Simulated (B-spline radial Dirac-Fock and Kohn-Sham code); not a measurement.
Model: relativistic Hartree-Fock (Dirac-Fock) wave functions, averaged over the configuration. Program: a radial atomic solver.

Question: This computed X-ray form factor belongs to an atom or ion in its tabulated ground configuration. Which?

```
sin θ/λ (Å⁻¹)      f₀
         0.15  96.597
          0.2  91.770
         0.25  86.840
          0.4  73.216
          0.9  45.557
            1  42.321
          1.8  25.943
          2.5  17.699
            6   6.742
```

Answer: Bh²⁺, with 105 electrons in [Rn] 5f14 6d4 7s1. f₀ tends to the number of electrons as s goes to zero, which the first rows give only roughly, and the rate of fall reflects the nuclear charge, 107.

Question: This computed X-ray form factor belongs to an atom or ion in its tabulated ground configuration. Which?

```csv
sin θ/λ (Å⁻¹),f₀
0.15,58.293
0.25,55.478
0.4,49.612
1.2,22.217
1.8,15.513
2.5,11.525
4,6.054
5,4.784
6,4.034
```

Answer: Os¹⁶⁺, with 60 electrons in [Kr] 4d10 4f12 5s2. f₀ tends to the number of electrons as s goes to zero, which the first rows give only roughly, and the rate of fall reflects the nuclear charge, 76.

Question: This computed X-ray form factor belongs to an atom or ion in its tabulated ground configuration. Which?

```
sin θ/λ (Å⁻¹)      f₀
         0.05  27.833
          0.3  22.916
          0.4  19.988
          0.9   9.378
          1.1   7.623
          1.2   7.050
          1.8   5.113
          2.5   3.464
            5   1.251
```

Answer: As⁵⁺, with 28 electrons in [Ar] 3d10. f₀ tends to the number of electrons as s goes to zero, which the first rows give only roughly, and the rate of fall reflects the nuclear charge, 33.

Question: This computed X-ray form factor belongs to an atom or ion in its tabulated ground configuration. Which?

| sin θ/λ (Å⁻¹) | f₀ |
| --- | --- |
| 0.05 | 64.757 |
| 0.15 | 62.877 |
| 0.35 | 55.016 |
| 0.45 | 50.144 |
| 0.6 | 42.963 |
| 0.9 | 31.342 |
| 1.4 | 20.215 |
| 2.5 | 12.134 |
| 3.5 | 7.847 |

Answer: Au¹⁴⁺, with 65 electrons in [Kr] 4d10 4f14 5s2 5p3. f₀ tends to the number of electrons as s goes to zero, which the first rows give only roughly, and the rate of fall reflects the nuclear charge, 79.

Question: This computed X-ray form factor belongs to an atom or ion in its tabulated ground configuration. Which?

| sin θ/λ (Å⁻¹) | f₀ |
| --- | --- |
| 0.2 | 17.962 |
| 0.3 | 17.915 |
| 0.4 | 17.850 |
| 0.8 | 17.411 |
| 1.4 | 16.292 |
| 1.6 | 15.824 |
| 2.5 | 13.409 |
| 4 | 9.615 |
| 5 | 7.880 |

Answer: Ds⁹²⁺, with 18 electrons in [Ne] 3s2 3p6. f₀ tends to the number of electrons as s goes to zero, which the first rows give only roughly, and the rate of fall reflects the nuclear charge, 110.
